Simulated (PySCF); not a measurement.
Here is a job for PySCF.
```python
from pyscf import gto, scf, dft, solvent

mol = gto.M(
    atom='''
O     1.143156    0.434993    0.087631
C    -0.100416    0.440010   -0.020638
H    -0.533127    1.444352   -0.085441
C    -0.972920   -0.700211   -0.065652
H    -0.464027   -1.661097    0.004600
H    -1.731427   -0.612092    0.723261
H    -1.583570   -0.658104   -0.977143
H     1.606918   -0.431794    0.151412
''',
    basis='cc-pvdz',
    charge=1,
    spin=0,
    verbose=4,
)

mf = dft.RKS(mol)
mf.xc = 'pbe'
mf = mf.PCM()
mf.with_solvent.method = 'IEF-PCM'
mf.with_solvent.eps = 32.613
mf.with_solvent.vdw_scale = 1.1
mf.kernel()
```

### Question
What is the computed total energy (PBE/cc-pVDZ, IEF-PCM(methanol) (PySCF))?

### Answer
-154.0718 Eh

### Question
Predict the number of basis functions from PBE/cc-pVDZ, IEF-PCM(methanol).

### Answer
67

### Question
Give the HOMO-LUMO gap at the level PBE/cc-pVDZ, IEF-PCM(methanol).

### Answer
5.89 eV

### Question
Roughly what does it cost on one core?

### Answer
roughly 24 core-seconds.
